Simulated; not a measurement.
Species: Fl. Configuration: [Rn] 5f14 6d10 7s1.5 7p2.5 (fractional occupations, a model configuration).

Calculated with a radial shooting solver on a logarithmic mesh with Libxc functionals: Dirac Kohn-Sham, LDA (Slater exchange, Perdew-Wang correlation), spin-unpolarised, spherical densities, finite nucleus; open shells fill j = l - 1/2 first; Fermi nuclear charge, rms radius 6.1 fm (estimated from 0.836 A^(1/3) + 0.57 fm).

Energy parts (eV):
| part | energy |
|---|---|
| total | -1353002.28 |
| kinetic | 1971231.88 |
| electron-nucleus | -3784419.32 |
| Hartree | 479376.91 |
| exchange-correlation | -19191.76 |

Orbitals (lengths in bohr, moments of r in powers of bohr; r(90%) holds 90 % of the orbital's charge):
\begin{tabular}{lrrrr}
orbital & occ. & eigenvalue (eV) & r(90%) & <r> \\ \hline
1s1/2 & 2 & -200775.9 & 0.0182 & 0.009494 \\
2s1/2 & 2 & -41155.06 & 0.0631 & 0.03889 \\
2p1/2 & 2 & -40215.10 & 0.0529 & 0.02993 \\
2p3/2 & 4 & -28215.41 & 0.0713 & 0.04370 \\
3s1/2 & 2 & -11071.83 & 0.154 & 0.1034 \\
3p1/2 & 2 & -10587.10 & 0.146 & 0.09527 \\
3p3/2 & 4 & -7677.433 & 0.180 & 0.1198 \\
3d3/2 & 4 & -6891.685 & 0.159 & 0.1020 \\
3d5/2 & 6 & -6405.956 & 0.167 & 0.1086 \\
4s1/2 & 2 & -3189.127 & 0.319 & 0.2220 \\
4p1/2 & 2 & -2946.456 & 0.316 & 0.2170 \\
4p3/2 & 4 & -2112.512 & 0.377 & 0.2617 \\
4d3/2 & 4 & -1729.098 & 0.373 & 0.2528 \\
4d5/2 & 6 & -1597.131 & 0.389 & 0.2645 \\
4f5/2 & 6 & -1094.248 & 0.370 & 0.2434 \\
4f7/2 & 8 & -1055.181 & 0.377 & 0.2489 \\
5s1/2 & 2 & -842.2845 & 0.616 & 0.4376 \\
5p1/2 & 2 & -731.7830 & 0.629 & 0.4433 \\
5p3/2 & 4 & -488.8799 & 0.751 & 0.5303 \\
5d3/2 & 4 & -326.5556 & 0.804 & 0.5584 \\
5d5/2 & 6 & -292.6361 & 0.840 & 0.5839 \\
6s1/2 & 2 & -159.9553 & 1.24 & 0.8859 \\
6p1/2 & 2 & -118.9104 & 1.33 & 0.9392 \\
5f5/2 & 6 & -100.0496 & 1.000 & 0.6668 \\
5f7/2 & 8 & -92.6624 & 1.02 & 0.6827 \\
6p3/2 & 4 & -66.0742 & 1.66 & 1.166 \\
6d3/2 & 4 & -18.7248 & 2.22 & 1.489 \\
7s1/2 & 1.5 & -14.5760 & 3.19 & 2.193 \\
6d5/2 & 6 & -14.3841 & 2.41 & 1.607 \\
7p1/2 & 2 & -6.1227 & 4.13 & 2.739 \\
7p3/2 & 0.5 & -2.2035 & 6.29 & 4.065 \\
\end{tabular}

The highest occupied level is 7p3/2 at -2.204 eV. The density falls to 0.001 e/bohr^3 at r = 4.62 bohr. The electron density at the nucleus is 4.175e+07 e/bohr^3.

Run on one thread of a shared host, so times are rough (Arm Neoverse V2): 0.23 s of CPU time, 0.23 s wall, 15 iterations on 2440 mesh points.
